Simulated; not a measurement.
All-electron atom: Ac I in [Rn] 6d1 7s2.

Calculated with a radial shooting solver on a logarithmic mesh with Libxc functionals: Dirac Kohn-Sham, LDA (Slater exchange, Perdew-Wang correlation), spin-unpolarised, spherical densities, finite nucleus; open shells are shared between the two j in proportion to 2j + 1; Fermi nuclear charge, rms radius 5.6697 fm.

Energy parts (Ry):
total: -51520.6687
kinetic: 61952.2462
electron-nucleus: -131971.1427
Hartree: 19372.4635
exchange-correlation: -874.2356

Orbitals (lengths in bohr, moments of r in powers of bohr; r(max) is where P^2 peaks):
orbital,occ.,eigenvalue (Ry),r(max),<r^2>,<r^4>
1s1/2,2,-7840.636,0.008624,0.0002878,2.342e-07
2s1/2,2,-1446.170,0.05108,0.004262,0.00003230
2p1/2,2,-1394.544,0.03672,0.002953,0.00001861
2p3/2,4,-1155.961,0.04528,0.004122,0.00003337
3s1/2,2,-360.5335,0.1440,0.02756,0.001153
3p1/2,2,-336.7612,0.1334,0.02481,0.0009816
3p3/2,4,-282.2960,0.1505,0.03100,0.001504
3d3/2,4,-243.5903,0.1160,0.02336,0.0009609
3d5/2,6,-232.3421,0.1206,0.02501,0.001088
4s1/2,2,-89.48426,0.3211,0.1290,0.02392
4p1/2,2,-78.83860,0.3172,0.1291,0.02454
4p3/2,4,-64.86744,0.3510,0.1578,0.03644
4d3/2,4,-47.61347,0.3394,0.1589,0.03918
4d5/2,6,-45.02214,0.3492,0.1682,0.04381
4f5/2,6,-22.38722,0.2995,0.1666,0.05061
4f7/2,8,-21.73446,0.3039,0.1714,0.05349
5s1/2,2,-19.20601,0.6748,0.5714,0.4603
5p1/2,2,-15.17980,0.6971,0.6277,0.5663
5p3/2,4,-12.02418,0.7699,0.7704,0.8542
5d3/2,4,-6.13332,0.8442,1.016,1.582
5d5/2,6,-5.67727,0.8692,1.082,1.795
6s1/2,2,-2.97858,1.463,2.866,11.84
6p1/2,2,-1.85841,1.609,3.673,20.19
6p3/2,4,-1.35936,1.808,4.740,34.05
7s1/2,2,-0.29987,3.729,20.99,673.2
6d3/2,0.4,-0.19187,2.598,13.98,371.8
6d5/2,0.6,-0.16375,2.730,15.73,474.6
7p1/2,0,-0.12156,4.733,35.94,2076
7p3/2,0,-0.08313,5.435,47.33,3626

The highest occupied level is 6d5/2 at -2.228 eV. For comparison, the ionisation energy in NIST's Atomic Spectra Database is 5.380 eV (measured). In exact Kohn-Sham theory the highest level is minus the ionisation energy, but local and semilocal functionals leave it too shallow, through self-interaction and a potential that decays too fast; potentials with the right tail come closer. The electron density at the nucleus is 4.825e+06 e/bohr^3. Summed over all electrons, <r^2> = 110.7 bohr^2, which gives a Langevin (diamagnetic) susceptibility term of -87.7 x 10^-6 cm^3/mol.

Beside tabulated values, note that spin-unpolarised runs miss the spin-polarisation part of the exchange energy of open shells.

Timing: the run behind this took 0.26 s of wall time on one thread (processor not recorded).
